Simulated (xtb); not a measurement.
Harmonic IR lines of one isomer of C2H8B2, unscaled. These are GFN2-xTB (xtb) values and carry that method's errors.

| wavenumber (cm⁻¹) | relative intensity |
|---|---|
| 773 | 4.8 |
| 793 | 4.3 |
| 838 | 34 |
| 860 | 27 |
| 969 | 14 |
| 1005 | 32 |
| 1026 | 21 |
| 1067 | 89 |
| 1097 | 3.2 |
| 1183 | 100 |
| 1207 | 36 |
| 1383 | 11 |
| 2613 | 52 |
| 2631 | 39 |
| 2661 | 58 |
| 2990 | 17 |
| 2997 | 17 |
| 3011 | 8.9 |
| 3037 | 15 |

Q: Identify which structure gives these lines.
A. `BBCC`
B. `BCCB`
C. `BC(B)C`
D. `BCBC`

A: D, `BCBC`
